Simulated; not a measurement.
The gradient vanishes at this geometry of TiO2.

```xyz
3

Ti     0.0000     0.0000     0.0000
O      0.0000     0.0000     1.7173
O      0.0000     0.0000    -1.7173
```
Charge 0, spin multiplicity 1.

Q: Minimum or saddle, according to PBE/def2-TZVP, restricted as run?

A: Saddle of order 2, 443i, 443i cm⁻¹. Vibrational wavenumbers (cm⁻¹): 443i, 443i, 860, 892. The lowest imaginary mode moves mainly O2, O3, Ti1. Stepping along it and relaxing lowers the energy by 47.6 kcal/mol: the bonds are kept, in a shape that is bent, 111° (that point against this one: O–Ti 1.65 against 1.72 Å; sorted bond angles differing by up to 69°), and the point group is then C2v (minimum).
